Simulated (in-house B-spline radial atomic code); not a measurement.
Orbital energies and mean radii along the 35-electron series, configuration 1s2 2s2 2p6 3s2 3p6 3d10 4s2 4p1/2(2) 4p3/2(3). The effective charge is n√(-2ε), a non-relativistic measure. Computed with a radial B-spline atomic code at the basis-set limit: Dirac-Hartree-Fock, jj configuration that fills j = l - 1/2 first, finite nuclei.

| ion | Z | energy of 4p3/2 (Eh) | mean radius of 4p3/2 (bohr) | energy of 3d5/2 (Eh) | mean radius of 3d5/2 (bohr) | effective charge of 4p3/2 |
| --- | --- | --- | --- | --- | --- | --- |
| Au44+ | 79 | -85.416 | 0.38267 | -158.99 | 0.16577 | 52.281 |
| Hg45+ | 80 | -88.84 | 0.37594 | -165.04 | 0.16313 | 53.319 |
| Tl46+ | 81 | -92.333 | 0.36943 | -171.2 | 0.16058 | 54.357 |
| Pb47+ | 82 | -95.893 | 0.36314 | -177.48 | 0.15811 | 55.395 |
| Bi48+ | 83 | -99.522 | 0.35704 | -183.86 | 0.1557 | 56.433 |
| Po49+ | 84 | -103.22 | 0.35114 | -190.35 | 0.15337 | 57.472 |
| At50+ | 85 | -106.99 | 0.34543 | -196.96 | 0.15111 | 58.511 |
| Rn51+ | 86 | -110.82 | 0.33988 | -203.67 | 0.14892 | 59.55 |
| Fr52+ | 87 | -114.72 | 0.33451 | -210.5 | 0.14678 | 60.59 |
| Ra53+ | 88 | -118.7 | 0.32929 | -217.44 | 0.1447 | 61.63 |
| Ac54+ | 89 | -122.74 | 0.32422 | -224.48 | 0.14268 | 62.671 |
| Th55+ | 90 | -126.85 | 0.3193 | -231.64 | 0.14072 | 63.712 |
| Pa56+ | 91 | -131.03 | 0.31451 | -238.91 | 0.13881 | 64.754 |
| U57+ | 92 | -135.28 | 0.30986 | -246.29 | 0.13695 | 65.796 |
| Np58+ | 93 | -139.61 | 0.30534 | -253.78 | 0.13513 | 66.839 |
| Pu59+ | 94 | -144 | 0.30094 | -261.38 | 0.13336 | 67.882 |
| Am60+ | 95 | -148.46 | 0.29665 | -269.09 | 0.13164 | 68.926 |
| Cm61+ | 96 | -153 | 0.29247 | -276.91 | 0.12996 | 69.971 |

How does the screening of 4p3/2 change?

Z less the effective charge goes from 26.72 at Z = 79 to 26.03 at Z = 96; as the effective charge is taken from the energy by the non-relativistic formula, relativistic binding enters this too.

Cost: 18 timed runs behind this took 0.31 to 0.52 s of wall time each (median 0.45 s), on one thread (processor not recorded).
